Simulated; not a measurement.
Reaction (cleavage of the Si–Si bond): `C[SiH]([SiH3])BN` + `N=C=O` → `O=C=N[SiH3]` + `C[SiH2]BN`

Calculated with an electronic-structure code (gas phase, PBE0-D4/def2-TZVP geometries, no zero-point term in ΔE). CCSD(T)/CBS is the MP2 limit (def2-TZVPP, def2-QZVPP) plus CCSD(T) − MP2 in def2-TZVPP, frozen cores. This one scheme is used for every species. Functionals use def2-TZVPP. B3LYP here is the variant with VWN-RPA as its local correlation; programs differ in this. Each species was taken in one conformer, which may not be the lowest.

| level | ΔE (kcal/mol) | difference from CCSD(T)/CBS |
| --- | --- | --- |
| PBE-D4 | -13.3 | 5.8 |
| r2SCAN-D4 | -17.2 | 1.9 |
| PBE0-D4 | -15.6 | 3.5 |
| B3LYP-D4 | -19.2 | -0.1 |
| ωB97X-V | -19.1 | 0.0 |
| ωB97M-V | -19.8 | -0.7 |
| B2PLYP | -20.9 | -1.8 |
| PBE | -14.3 | 4.8 |
| r2SCAN | -17.5 | 1.6 |
| PBE0 | -16.6 | 2.5 |
| B3LYP | -20.7 | -1.6 |
| HF/def2-TZVPP | -27.3 | -8.2 |
| MP2/def2-TZVPP | -21.0 | -1.9 |
| SCS-MP2/def2-TZVPP | -22.3 | -3.2 |
| CCSD/def2-TZVPP | -20.3 | -1.2 |
| CCSD(T)/def2-TZVPP | -19.0 | 0.1 |
| HF/def2-QZVPP | -27.7 | -8.6 |
| MP2/def2-QZVPP | -21.2 | -2.1 |
| SCS-MP2/def2-QZVPP | -22.4 | -3.3 |
| HF/CBS(def2) | -27.7 | -8.6 |
| MP2/CBS(def2) | -21.1 | -2.0 |
| CCSD/CBS(def2) | -20.4 | -1.3 |
| CCSD(T)/CBS | -19.1 | 0 |

Largest T1 diagnostic among the species: 0.018.

In def2-TZVPP, CCSD(T) changes the Hartree–Fock value by +8.3 kcal/mol (the triples alone add +1.3 kcal/mol) and MP2 changes it by +6.3 kcal/mol. The D4 term adds +1.5 kcal/mol with B3LYP and +0.9 kcal/mol with PBE0; it sums over pairs of atoms, weighted by their polarisabilities, and B3LYP, whose exchange is more repulsive, gets the larger term.

CCSD(T)/CBS has its own doubt, a few kJ/mol and more with outer-core shells, so smaller differences from it don't rank the levels.

Wall times of runs on species here (4 to 15 atoms): PBE-D4/def2-TZVPP single point (4 runs), 1.2 to 3.8 s each; B3LYP-D4/def2-TZVPP single point (4 runs), 1.5 to 7 s each; PBE0-D4/def2-TZVP relaxation (4 runs), 12 to 37 s each; CCSD(T)/def2-TZVPP single point (4 runs), 3.2 s to 16 min each. They ran on 2 to 4 threads of Arm Neoverse V2 (where recorded). Some hosts were shared, so the times are rough. The program was a development build.
